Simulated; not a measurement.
Reactions of AlFH$_{4}$N$_{2}$, SMILES `[NH2][Al]([NH2])[F]`.

Isolated molecules relaxed with PBE0-D4/def2-TZVP; ΔE leaves out vibrations. CBS: MP2 limit from def2 TZ/QZ plus the TZ coupled-cluster correction, frozen cores. This one scheme is used for every species. Functionals use def2-TZVPP. B3LYP here is the variant with VWN-RPA as its local correlation; programs differ in this. Elements past krypton have def2 core potentials. For Br, Sn, Te, Ti outer-core shells are correlated without core-valence functions, which leaves a few kJ/mol of doubt a bond. Scalar relativity is left out up to krypton. One conformer a species, not always the lowest.

| reaction | CCSD(T)/CBS(def2) (kcal/mol) |
| --- | --- |
| `[NH2][Al]([NH2])[F]` + `C=N[SiH2]Cl` → `[NH2][Al]([F])[Cl]` + `C=N[SiH2]N` | ? |
| `[NH2][Al]([NH2])[F]` + `C[SiH](O)O[SiH3]` → `[NH2][Al]([OH])[F]` + `C[SiH](N)O[SiH3]` | 0.7 |
| `[NH2][Al]([NH2])[F]` + `CCO[SiH2]P` → `[NH2][Al]([F])[PH2]` + `CCO[SiH2]N` | -1.9 |
| `[NH2][Al]([NH2])[F]` + `CCOC` → `C[CH2][Al]([NH2])[F]` + `CON` | 59.8 |
| `[NH2][Al]([NH2])[F]` + `[OH][Ti]([OH])([OH])[Cl]` → `[NH2][Al]([F])[Cl]` + `[NH2][Ti]([OH])([OH])[OH]` | 3.7 |
| `[NH2][Al]([NH2])[F]` + `[CH3][SnH2][CH2]Cl` → `[NH2][Al]([NH2])[Cl]` + `[CH3][SnH2][CH2]F` | 15.2 |
| `[NH2][Al]([NH2])[F]` + `[TeH]C1O[SiH2]1` → `[NH2][Al]([F])[TeH]` + `NC1O[SiH2]1` | -2.4 |
| `[NH2][Al]([NH2])[F]` + `N=C(O)Br` → `[NH2][Al]([NH2])[Br]` + `N=C(O)F` | ? |
| `[NH2][Al]([NH2])[F]` + `OPO` → `[NH2][Al]([F])[PH]O` + `NO` | 80.7 |
| `[NH2][Al]([NH2])[F]` + `F[SiH2]P` → `[NH2][Al]([F])[PH2]` + `N[SiH2]F` | ? |

(1) Fill in the missing values. (An estimate is asked.)

Largest T1 diagnostic: 0.024, for `[OH][Ti]([OH])([OH])[Cl]`.

Answers

(1) The program gave: `[NH2][Al]([NH2])[F]` + `C=N[SiH2]Cl` → `[NH2][Al]([F])[Cl]` + `C=N[SiH2]N`: -5.3 kcal/mol; `[NH2][Al]([NH2])[F]` + `N=C(O)Br` → `[NH2][Al]([NH2])[Br]` + `N=C(O)F`: -2.5 kcal/mol; `[NH2][Al]([NH2])[F]` + `F[SiH2]P` → `[NH2][Al]([F])[PH2]` + `N[SiH2]F`: -4.0 kcal/mol.

Wall-clock times of runs on species here (5 to 14 atoms): PBE0-D4/def2-TZVPP single point (29 runs), 0.51 to 4.3 s each on 2 to 4 threads, plus one NVIDIA H100 GPU for 2 of the runs; PBE0-D4/def2-TZVP vibrational analysis (23 runs), 9 s to 5.2 min each on 2 to 4 threads. They ran on various AMD EPYC, Arm Neoverse and Intel Xeon processors (where recorded). Some hosts and some GPUs were shared with other jobs. The program was a development build.
